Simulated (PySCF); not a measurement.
Computed magnetic data of one metal complex (SC-NEVPT2 in the d shell, PySCF, with spin-orbit coupling):

```tsv
T / K	χT / cm³ K mol⁻¹	μeff / μB
2	0.367	1.71
5	0.781	2.50
10	1.062	2.91
20	1.286	3.21
30	1.422	3.37
50	1.574	3.55
75	1.659	3.64
100	1.702	3.69
150	1.749	3.74
200	1.781	3.77
250	1.810	3.80
300	1.836	3.83
```

Powder magnetisation at 2 K: 0.16 μB at 0.5 T, 0.32 μB at 1 T, 0.60 μB at 2 T, 0.81 μB at 3 T, 1.11 μB at 5 T, 1.30 μB at 7 T.

Question: Which of these complexes, all computed at model or optimised geometries, gave the data?
A. [Ni(OH)3]- (d8, trigonal planar)
B. [TiBr4]2- (d2, tetrahedral)
C. [V(CN)6]3- (d2, octahedral)
D. [NiF4]2- (d8, tetrahedral)

Answer: D. [NiF4]2- (d8, tetrahedral) has NEVPT2: 2S+1 = 3, 3.83 μB at 300 K, 2.91 μB at 10 K, 1.30 μB at 7 T. The others: [TiBr4]2- (d2, tetrahedral) has NEVPT2: 2S+1 = 3, 2.90 μB at 300 K, 2.67 μB at 10 K, 1.86 μB at 7 T; [Ni(OH)3]- (d8, trigonal planar) has NEVPT2: 2S+1 = 3, 4.99 μB at 300 K, 4.74 μB at 10 K, 2.35 μB at 7 T; [V(CN)6]3- (d2, octahedral) has NEVPT2: 2S+1 = 3, 2.77 μB at 300 K, 1.19 μB at 10 K, 0.61 μB at 7 T.

The d shell alone is too small an active space for [V(CN)6]3- (an active orbital has only 0.69 squared overlap with the free ion's shell): its levels, fitted parameters, g values and moments show what this model gives and aren't sound predictions.

On [NiF4]2-: No frequencies were computed for the optimised geometry.

Time and hardware: 4 timed runs behind this (inputs of 5 to 13 atoms) needed 3.7 to 26 s of wall time each, on one thread of various AMD EPYC, Arm Neoverse and Intel Xeon processors. The hosts were shared, so the times are rough.
